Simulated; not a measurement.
W(NMe)2(OH)2 (C₂H₈N₂O₂W), relaxed as a singlet with RKS PBE-D4/def2-SVP, starting from the GFN2-xTB geometry. Force threshold 0.02 eV/Å.

In the def2 sets W takes a core potential; there is no spin–orbit coupling. The relaxation made no stability test and no search for a lower SCF solution.

Start:

```xyz
15

W    -0.823   -0.548   -0.425
N     0.214    0.600   -1.326
C     1.227    1.506   -1.748
H     2.200    1.002   -1.802
H     1.005    1.914   -2.744
H     1.318    2.349   -1.048
N    -0.283   -0.649    1.279
C     0.344   -0.455    2.541
H    -0.193   -0.987    3.339
H     1.378   -0.825    2.525
H     0.369    0.611    2.804
O    -0.621   -2.318   -1.196
H    -0.289   -3.207   -1.025
O    -2.635    0.132   -0.481
H    -3.211    0.876   -0.692
```

```
         step  energy (eV)  largest force component (eV/Å)  SCF passes
            1  -11091.5812                           1.028          24
            2  -11091.7037                           0.369          30
            3  -11091.7403                           0.394          23
            4  -11091.7583                           1.085          29
            5  -11091.7991                           0.514          23
            6  -11091.8240                           0.081          29
            7  -11091.8284                           0.109          30
 8 (rejected)  -11091.8203                           0.337          23
            9  -11091.8311                           0.046          23
           10  -11091.8339                           0.061          22
           11  -11091.8348                           0.115          22
           12  -11091.8360                           0.084          23
           13  -11091.8381                           0.026          23
14 (rejected)  -11091.8303                           0.402          22
15 (rejected)  -11091.8339                           0.193          24
           16  -11091.8390                           0.007          23
           17  -11091.8406                           0.100          22
           18  -11091.8417                           0.103          22
           19  -11091.8429                           0.096          22
           20  -11091.8439                           0.126          23
           21  -11091.8449                           0.096          23
           22  -11091.8462                           0.068          22
           23  -11091.8471                           0.037          23
           24  -11091.8477                           0.063          22
           25  -11091.8481                           0.042          23
           26  -11091.8483                           0.016          23
           27  -11091.8484                           0.027          23
           28  -11091.8485                           0.021          23
           29  -11091.8485                           0.010          24
```

Force components are those of the run's own axes.

End:

```
atom   x (Å)   y (Å)   z (Å)
  W1  -0.808  -0.625  -0.452
  N2   0.142   0.584  -1.332
  C3   1.125   1.568  -1.631
  H4   1.846   1.195  -2.394
  H5   0.655   2.487  -2.048
  H6   1.712   1.872  -0.734
  N7  -0.300  -0.707   1.243
  C8   0.367  -0.414   2.466
  H9  -0.349  -0.041   3.233
 H10   0.849  -1.326   2.885
 H11   1.162   0.357   2.344
 O12  -0.446  -2.332  -1.281
 H13  -0.327  -3.123  -0.725
 O14  -2.659  -0.069  -0.455
 H15  -2.969   0.574  -1.118
```

By distances, no bond broke or formed. The bond that changes most is W1–N7, from 1.79 to 1.77 Å (atoms count from 1).

The force fell under the threshold at step 16, but the optimiser went on and released 0.010 eV more. No frequencies were taken in this run, so the end may be a saddle point.

It took 43 s on 4 threads of Arm Neoverse V2 on a shared host.
